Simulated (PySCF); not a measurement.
**Po(3+) (polonium, charge +3) across methods**

[Xe] 4f14 5d10 6s2 6p1, 2P determinant. Calculation: PySCF 2.14, in aug-cc-pwCVTZ-DK3 with one added diffuse shell each of s, d, f type (12s10p9d6f1g, 138 functions); scalar relativity by spin-free X2C-1e.

| method | E (hartree) | mean ε 6s α (eV) | mean ε 6s β (eV) | mean ε 6p α (eV) | Σ⟨r²⟩ (bohr²) | ⟨S²⟩ |
| --- | --- | --- | --- | --- | --- | --- |
| LDA | -22180.45 | -44.242 | -43.596 | -30.634 | 44.22 | 0.750 |
| r2SCAN | -22193.69 | -44.227 | -43.196 | -30.828 | 44.22 | 0.752 |
| PBE0 | -22193.49 | -45.285 | -44.146 | -31.692 | 44.25 | 0.751 |
| UHF | -22187.41620 | -48.534 | -46.130 | -34.601 | 44.54 | 0.755 |

(1) Estimate the same row for PBE.

Spin-orbit coupling, absent here, splits the open shell strongly.

Answers

(1) E (hartree) = -22193.84; mean ε 6s α (eV) = -43.837; mean ε 6s β (eV) = -43.081; mean ε 6p α (eV) = -30.462; Σ⟨r²⟩ (bohr²) = 44.27; ⟨S²⟩ = 0.751.
